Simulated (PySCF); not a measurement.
## cis-Zr(py)2F4: computed shieldings and shifts

cis-Zr(py)2F4, C10H10F4N2Zr.

Bonds: Zr1-N2, Zr1-F13, Zr1-N14, Zr1-F25, Zr1-F26, Zr1-F27, N2-C3, N2-C7, C3-C4, C4-C5, C5-C6, C6-C7, N14-C15, N14-C19, C15-C16, C16-C17, C17-C18, C18-C19. C3 carries H8; C4 carries H9; C5 carries H10; C6 carries H11; C7 carries H12; C15 carries H20; C16 carries H21; C17 carries H22; C18 carries H23; C19 carries H24.

GIAO calculations in PySCF 2.14 on the PBE0-D3(BJ)/def2-SVP structure: isolated species, scalar relativity only through the core potential, equivalent atoms averaged; basis pcSseg-1 (def2-TZVP on Zr).

**Question.** Give the isotropic shieldings (ppm) with KT2, PBE0.

**Answer.** 
```tsv
atoms	environment	KT2	PBE0
F13/F25	fluorine bonded to Zr	-10.0	32.9
F26/F27	fluorine bonded to Zr	69.2	106.5
N2/N14	nitrogen bonded to 2 C, Zr	-29.3	-45.9
C3/C7/C15/C19	carbon bonded to C, N, H	38.2	27.3
C5/C17	carbon bonded to 2 C, H	50.8	39.3
C4/C6/C16/C18	carbon bonded to 2 C, H	63.4	55.0
H8/H12/H20/H24	hydrogen on a carbon bonded to C, N	21.91	21.67
H10/H22	hydrogen on a carbon bonded to 2 C	23.73	23.44
H9/H11/H21/H23	hydrogen on a carbon bonded to 2 C	24.10	23.86
HOMO–LUMO gap (eV)	–	4.54	6.40
```

**Question.** And the chemical shifts, against references computed in the same way?

**Answer.** 
| atoms | nucleus, reference | KT2 | PBE0 |
| --- | --- | --- | --- |
| F13/F25 | ¹⁹F, CFCl3 | 148.6 | 144.3 |
| F26/F27 | ¹⁹F, CFCl3 | 69.4 | 70.7 |
| N2/N14 | ¹⁵N, NH3 | 293.6 | 311.5 |
| C3/C7/C15/C19 | ¹³C, TMS | 145.0 | 157.1 |
| C5/C17 | ¹³C, TMS | 132.4 | 145.1 |
| C4/C6/C16/C18 | ¹³C, TMS | 119.9 | 129.4 |
| H8/H12/H20/H24 | ¹H, TMS | 9.27 | 9.60 |
| H10/H22 | ¹H, TMS | 7.44 | 7.83 |
| H9/H11/H21/H23 | ¹H, TMS | 7.08 | 7.40 |

**Question.** Which part of the shielding of F13/F25 depends on the functional?

**Answer.** Diamagnetic: KT2 474, PBE0 473 ppm; paramagnetic: KT2 -484, PBE0 -440 ppm. The diamagnetic part, set mainly by inner electrons, hardly moves; the paramagnetic part goes with low-lying magnetically allowed excitations and carries the spread.

Zr is described by an effective core potential, so it has no shielding of its own here; spin–orbit effects on the atoms bonded to it, which can be large, are absent, and the values of these neighbours are rough. Unscaled 19F shifts against computed CFCl3 carry errors that often reach 10 to 50 ppm. Experimental scales use liquid or dissolved standards, which lie at an offset from isolated NH3 (liquid NH3: subtract about 20 ppm). Unscaled 15N shifts of sp2 nitrogen often come out too high even then, by a few to some tens of ppm.

Wall times with 27 atoms in the input: KT2/pcSseg-1 Zr:def2-TZVP NMR shielding, 77 s; PBE0/pcSseg-1 Zr:def2-TZVP NMR shielding, 79 s. They ran on 2 threads of AMD EPYC 9R45. The times give a sense of scale, and aren't a controlled comparison. The hosts were shared with other jobs, which can slow a run.
